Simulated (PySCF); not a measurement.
# Ionising AtC

PBE0; basis At cc-pVDZ-PP with ECP60, C cc-pVDZ; scalar-relativistic core potentials; PySCF 2.14. Neutral (UKS): doublet (π ↑), Re = 2.155 Å, ωe = 587 cm⁻¹, De = 2.64 eV, HOMO -6.29 eV, LUMO -3.55 eV.

AtC⁺ (UKS): singlet (closed shell), Re = 2.008 Å, ωe = 780 cm⁻¹. The energies at the minima are -300.36774 hartree for AtC and -300.05617 for AtC⁺.

**Question.** Work out the adiabatic ionisation energy, without and with harmonic zero-point energies (1 hartree = 27.2114 eV, 1 eV = 8065.5 cm⁻¹), and the change of the bond length.

**Answer.** At PBE0: 0.31157 hartree = 8.478 eV between the minima; the zero-point term (780.0 − 587.0)/2 cm⁻¹ = +0.012 eV makes it 8.490 eV. Re changes by -14.7 pm against the neutral. The electron leaves a π orbital, and the shorter bond of the ion fits an antibonding orbital, or a change in how ionic the bond is.

Spin–orbit coupling is left out, which matters for elements this heavy, above all for dissociation energies. States were picked by a PBE0 search and need not be the measured ground states.
